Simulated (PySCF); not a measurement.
**A survey of 29Si NMR shifts**

PySCF 2.14.0 with density-fitted response routines calculation with shielding tensors at PBE0/pcSseg-1 (GIAO) and geometry: GFN2-xTB; a single conformation, relativity neglected, fast rotation and ring inversion assumed for equivalent nuclei, in vacuum.

Shieldings were converted by a linear fit to measured shifts: 29Si (scatter 8.9 ppm rms, 25.8 ppm with the 6 outliers that the fit left out vs TMS, solution or neat liquid). Occasional misses reach two or three times the rms, and more in compound classes unlike the fitted ones.

Problem. Give the 29Si shifts of `O=C/C=C(/F)[SiH2]CF`, `CC(C)=C(C=O)C(=O)[SiH2]Cl`, `C/C(C=O)=C(/C=O)C[SiH2]Cl`, `COC(=O)C#CC[SiH2]CCl`, `C#C[SiH2]OCC(F)F`.

Solution. 
| compound | environment | δ (ppm) |
| --- | --- | --- |
| O=C/C=C(/F)[SiH2]CF | silicon bonded to 2 C, 2 H | -54.6 |
| CC(C)=C(C=O)C(=O)[SiH2]Cl | silicon bonded to C, Cl, 2 H | -46.3 |
| C/C(C=O)=C(/C=O)C[SiH2]Cl | silicon bonded to C, Cl, 2 H | -38.6 |
| COC(=O)C#CC[SiH2]CCl | silicon bonded to 2 C, 2 H | -36.3 |
| C#C[SiH2]OCC(F)F | silicon bonded to C, O, 2 H | -45.3 |

Problem. Order these by 29Si shift, lowest first.
A. C=CC(=O)[Si@H](F)CF
B. CO[SiH2]C(=O)C#CCCCl
C. C/C(C=O)=C(/C=O)C[SiH2]Cl

Solution. B (-48.7 ppm, silicon bonded to C, O, 2 H), C (-38.8 ppm, silicon bonded to C, Cl, 2 H), A (-16.7 ppm, silicon bonded to 2 C, F, H).

Timing: 8 timed runs behind this (PBE0/pcSseg-1 NMR shielding; inputs of 14 to 19 atoms) needed 44 s to 3.2 min of wall time each (median 1.8 min), on one thread of Arm Neoverse N1 or Intel Xeon at 2.5 GHz. The hosts were shared with other jobs.
